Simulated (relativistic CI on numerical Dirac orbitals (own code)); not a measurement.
Electric-dipole transitions in Th76+

Calculated at this level of theory: Dirac-Coulomb-Breit CI, orbitals from a KLI potential per configuration, model QED, unscaled Slater integrals (own radial code, finite nucleus).

Configurations in the expansion (outside the closed core [Ne]): 3s²3p², 3s²3p3d, 3s3p³, 3s²3d², 3p⁴, 3s3p²3d, 3p²3d², 3s3p3d², 3p³3d, 3s²3d4s, 3s²3d4p, 3s²3p4s, 3s3p3d4s, 3p³4s, 3s²3p4p, 3s3p3d4p, 3p³4p, 3s²3p4d, 3p²3d4s, 3s²3p4f, 3s3p²4s, 3p²3d4p, 3s3p²4p, 3s3p²4d, 3s3p²4f, 3s²4s², 3s²3p5s, 3s²4s4p, 3s²3p5p, 3s²3p5d, 3s²3p5f, 3s²3p5g, 3s²4p², 3s3p4s², 3s3p4s4p, 3s3p²5s. Levels of other configurations are missing.

| λ vac (Å) | Lower | Upper | A (s⁻¹) | E lower (Ry) | E upper (Ry) |
| --- | --- | --- | --- | --- | --- |
| 2.2582 | 3s²3p² ³P0 [1] | 3s²3p4d ³D°1 [348] | 2.40e+14 | 0.000 | 403.543 |
| 2.3770 | 3s²3p² ¹D2 [3] | 3s3p²4p ³D°3 [381] | 1.14e+14 | 68.546 | 451.912 |
| 2.6661 | 3s3p³ ³P°2 [4] | 3s3p²4d ³D3 [359] | 2.54e+14 | 85.031 | 426.830 |
| 2.6685 | 3s²3p² ³P1 [2] | 3s²3p4d ³P°2 [349] | 2.14e+14 | 67.711 | 409.196 |
| 2.6719 | 3s²3p² ¹D2 [3] | 3s²3p4d ³F°3 [350] | 2.63e+14 | 68.546 | 409.601 |
| 2.6831 | 3s3p³ ³D°1 [5] | 3s3p²4d ³D2 [360] | 1.81e+14 | 87.350 | 426.987 |
| 2.7746 | 3s3p³ ³D°1 [5] | 3s²3p4f ³F2 [354] | 1.15e+14 | 87.350 | 415.780 |
| 2.7897 | 3s²3p3d ³F°2 [6] | 3s²3p4f ³G3 [353] | 5.24e+14 | 88.412 | 415.064 |
| 2.7946 | 3s3p²3d ³D1 [10] | 3s3p²4f ³F°2 [363] | 4.84e+14 | 106.213 | 432.290 |
| 2.7987 | 3s3p²3d ³D2 [11] | 3s3p²4f ³F°3 [364] | 5.28e+14 | 106.947 | 432.547 |
| 2.8243 | 3s²3p3d ³D°1 [7] | 3s²3p4f ³F2 [354] | 3.53e+14 | 93.126 | 415.780 |
| 2.9111 | 3s²3p3d ³F°3 [9] | 3s²3p4f ³G4 [356] | 5.38e+14 | 105.290 | 418.322 |
| 2.9115 | 3s²3p3d ³P°2 [8] | 3s²3p4f ³D3 [355] | 5.01e+14 | 105.089 | 418.076 |
| 2.9133 | 3s3p²3d ³D3 [12] | 3s3p²4f ³F°4 [365] | 5.45e+14 | 122.464 | 435.261 |
| 2.9204 | 3s3p²3d ³D2 [13] | 3s3p²4f ³G°3 [366] | 5.25e+14 | 123.841 | 435.878 |
| 9.5817 | 3s²3p3d ³F°2 [6] | 3s²3d² ³F2 [46] | 1.25e+13 | 88.412 | 183.516 |
| 9.7615 | 3s²3p3d ³P°2 [8] | 3s²3d² ³P1 [73] | 2.37e+13 | 105.089 | 198.442 |
| 9.7853 | 3s²3p² ³P0 [1] | 3s²3p3d ³D°1 [7] | 2.85e+13 | 0.000 | 93.126 |
| 9.7989 | 3s²3p² ³P1 [2] | 3s²3p3d ³D°2 [25] | 8.21e+12 | 67.711 | 160.709 |
| 9.8078 | 3s²3p3d ³P°2 [8] | 3s²3d² ³P2 [72] | 1.87e+13 | 105.089 | 198.002 |
| 9.8104 | 3s²3p² ³P1 [2] | 3s²3p3d ³P°1 [23] | 2.34e+13 | 67.711 | 160.599 |
| 9.8162 | 3s3p²3d ³D2 [11] | 3s3p3d² ³D°2 [77] | 2.50e+13 | 106.947 | 199.780 |
| 9.8453 | 3s²3p3d ³F°3 [9] | 3s²3d² ¹G4 [71] | 1.90e+13 | 105.290 | 197.848 |
| 9.8536 | 3s3p³ ³D°1 [5] | 3s3p²3d ³D1 [44] | 2.70e+13 | 87.350 | 179.831 |
| 9.8718 | 3s3p²3d ³D3 [12] | 3s3p3d² ³F°4 [98] | 1.96e+13 | 122.464 | 214.775 |
| 9.8876 | 3s²3p² ¹D2 [3] | 3s²3p3d ³D°2 [25] | 2.30e+13 | 68.546 | 160.709 |
| 9.8878 | 3s3p³ ³P°2 [4] | 3s3p²3d ³D2 [42] | 1.87e+13 | 85.031 | 177.192 |
| 9.8988 | 3s3p²3d ³D2 [13] | 3s3p3d² ³G°3 [100] | 1.55e+13 | 123.841 | 215.899 |
| 9.9102 | 3s3p²3d ³D2 [13] | 3s3p3d² ³F°2 [99] | 1.76e+13 | 123.841 | 215.793 |
| 9.9127 | 3s²3p3d ³P°2 [8] | 3s²3d² ³F3 [70] | 8.25e+12 | 105.089 | 197.018 |
| 9.9344 | 3s²3p3d ³F°3 [9] | 3s²3d² ³F3 [70] | 1.58e+13 | 105.290 | 197.018 |
| 9.9397 | 3s3p²3d ³D3 [12] | 3s3p3d² ⁵D°3 [94] | 1.74e+13 | 122.464 | 214.144 |
| 9.9940 | 3s3p³ ³P°2 [4] | 3s3p²3d ³D3 [38] | 1.10e+13 | 85.031 | 176.212 |
| 9.9943 | 3s²3p² ¹D2 [3] | 3s²3p3d ³F°3 [22] | 1.25e+13 | 68.546 | 159.725 |
| 10.081 | 3s²3p3d ³D°1 [7] | 3s²3d² ³F2 [46] | 2.92e+13 | 93.126 | 183.516 |
| 10.218 | 3s²3p3d ³F°4 [29] | 3s3p²3d ³F4 [143] | 1.74e+13 | 172.165 | 261.348 |
| 10.224 | 3s²3p3d ³F°3 [9] | 3s3p²3d ³D2 [66] | 1.23e+13 | 105.290 | 194.422 |
| 10.239 | 3s3p²3d ³D2 [11] | 3s3p3d² ⁵G°3 [69] | 1.22e+13 | 106.947 | 195.950 |
| 10.262 | 3s²3p3d ³D°2 [25] | 3s3p²3d ³F2 [132] | 2.50e+13 | 160.709 | 249.508 |
| 10.275 | 3s²3p3d ³F°2 [6] | 3s3p²3d ³D1 [41] | 1.51e+13 | 88.412 | 177.100 |
| 10.282 | 3s²3p² ¹D2 [3] | 3s3p³ ³P°1 [21] | 1.50e+13 | 68.546 | 157.174 |
| 10.289 | 3s²3p3d ³F°2 [6] | 3s3p²3d ³G3 [40] | 1.31e+13 | 88.412 | 176.981 |
| 10.309 | 3s²3p3d ³F°3 [22] | 3s3p²3d ³F3 [129] | 1.93e+13 | 159.725 | 248.118 |
| 10.487 | 3s²3d² ³F2 [46] | 3s3p3d² ³G°3 [164] | 3.11e+13 | 183.516 | 270.410 |
| 10.528 | 3s²3p3d ³P°2 [8] | 3s3p²3d ³D3 [56] | 8.45e+12 | 105.089 | 191.643 |

Terms are leading LS components. Brackets give the number of a level in order of energy, since labels repeat. The list gives strong lines, with weight on those to low levels, without lines whose two gauges differ by over a factor of 2.5, among the lowest 400 of 1108 levels, so that lines to higher ones, which can be the strongest, are missing. Levels whose partners in the same complex of configurations lie outside the list can be far off, and so can their lines. Rates are taken at the computed energies, electric ones in the length gauge.

At this charge energies of transitions that change n are usually good to better than 1 %, and those within a shell (Δn = 0) to a few per cent.

LS names give the leading component of a level, which can be under half, so a name can repeat, a term be missing and a line seem to break the LS rules.

The calculation behind this took 2.4 s (wall time) on one thread (processor not recorded).
